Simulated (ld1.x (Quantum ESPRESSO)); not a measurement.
## Logarithmic derivatives: Mg, PAW

Mg, PAW, made with ld1.x (Quantum ESPRESSO) 7.5 (PBE, fully relativistic). Core [He], reference 2s2 2p6 3s0 3p0 (charge +2). Waves: 2s (bound): rcut 1.05, rcutus 1.10 bohr; 3s (bound, empty): rcut 1.05, rcutus 1.10 bohr; 2p (bound): rcut 1.20, rcutus 1.30 bohr; 3p (bound, empty): rcut 1.20, rcutus 1.30 bohr; 3d channel at -0.1 Ry: rcut 1.10, rcutus 1.45 bohr; 3d channel at 1.7 Ry: rcut 1.10, rcutus 1.45 bohr. Local part: all-electron potential smoothed inside 1.15 bohr (lloc = -2). Core correction: Bessel-smoothed model core inside 0.80 bohr. Augmentation charge: BESSEL, radius 0.75 bohr.

Open shells are filled in proportion to 2j + 1 (rel_dist='average').

The phase is arctan(r·u′/u) with u = r·R(r), unwrapped; energies in Ry, scanned from -9 to 5 Ry. A pole is an energy at which the radial function vanishes at the test radius. The pseudo phase is shifted by a multiple of π to meet the all-electron one at the reference energy, and phase errors are pseudo minus all-electron; the curves can meet again beyond the range given. Levels narrower than the energy grid can be missing from the lists of poles.

```json
{"channel": "s", "radius (bohr)": "1.60", "reference energy (Ry)": "-1.35", "poles, all-electron": "-7.10", "poles, pseudo": "-7.10", "unbroken range about the reference energy with phases within 0.05 rad": "the whole range", "phase error 1 Ry above the reference energy (rad)": "-0.000"}
{"channel": "p1/2", "radius (bohr)": "1.60", "reference energy (Ry)": "-0.95", "poles, all-electron": "-4.61", "poles, pseudo": "-4.61", "unbroken range about the reference energy with phases within 0.05 rad": "the whole range", "phase error 1 Ry above the reference energy (rad)": "+0.000"}
{"channel": "p3/2", "radius (bohr)": "1.60", "reference energy (Ry)": "-0.95", "poles, all-electron": "-4.59", "poles, pseudo": "-4.59", "unbroken range about the reference energy with phases within 0.05 rad": "the whole range", "phase error 1 Ry above the reference energy (rad)": "+0.000"}
{"channel": "d3/2", "radius (bohr)": "1.60", "reference energy (Ry)": "-0.10", "poles, all-electron": "none", "poles, pseudo": "none", "unbroken range about the reference energy with phases within 0.05 rad": "the whole range", "phase error 1 Ry above the reference energy (rad)": "-0.000"}
{"channel": "d5/2", "radius (bohr)": "1.60", "reference energy (Ry)": "-0.10", "poles, all-electron": "none", "poles, pseudo": "none", "unbroken range about the reference energy with phases within 0.05 rad": "the whole range", "phase error 1 Ry above the reference energy (rad)": "+0.000"}
```

The ghost test of this file was not conclusive.

Phases in the d5/2 channel:

```
E (Ry)  all-electron  pseudo
 -9.00         1.359   1.359
 -8.76         1.356   1.356
 -8.52         1.353   1.353
 -8.28         1.349   1.349
 -8.04         1.346   1.346
 -7.80         1.343   1.343
 -7.56         1.339   1.339
 -7.32         1.335   1.335
 -7.08         1.331   1.331
 -6.84         1.327   1.327
 -6.60         1.322   1.322
 -6.36         1.318   1.318
 -6.12         1.313   1.313
 -5.88         1.307   1.307
 -5.64         1.302   1.302
 -5.40         1.296   1.296
 -5.16         1.290   1.290
 -4.92         1.283   1.283
 -4.68         1.276   1.276
 -4.44         1.268   1.268
 -4.20         1.260   1.260
 -3.96         1.250   1.250
 -3.72         1.241   1.241
 -3.48         1.230   1.230
 -3.24         1.218   1.218
 -3.00         1.206   1.206
 -2.76         1.191   1.191
 -2.52         1.176   1.176
 -2.28         1.158   1.158
 -2.04         1.139   1.139
 -1.80         1.116   1.116
 -1.56         1.091   1.091
 -1.32         1.061   1.061
 -1.08         1.027   1.027
 -0.84         0.986   0.986
 -0.60         0.938   0.938
 -0.36         0.879   0.879
 -0.12         0.808   0.808
  0.12         0.718   0.718
  0.36         0.606   0.606
  0.60         0.464   0.464
  0.84         0.287   0.287
  1.08         0.076   0.076
  1.32        -0.158  -0.158
  1.56        -0.393  -0.393
  1.80        -0.605  -0.605
  2.04        -0.782  -0.782
  2.28        -0.925  -0.925
  2.52        -1.039  -1.039
  2.76        -1.129  -1.129
  3.00        -1.202  -1.202
  3.24        -1.262  -1.262
  3.48        -1.312  -1.312
  3.72        -1.354  -1.354
  3.96        -1.390  -1.390
  4.20        -1.421  -1.421
  4.44        -1.448  -1.448
  4.68        -1.473  -1.473
  4.92        -1.495  -1.495
```

Time and hardware: the calculation behind this took 4.7 s on one thread (processor not recorded).
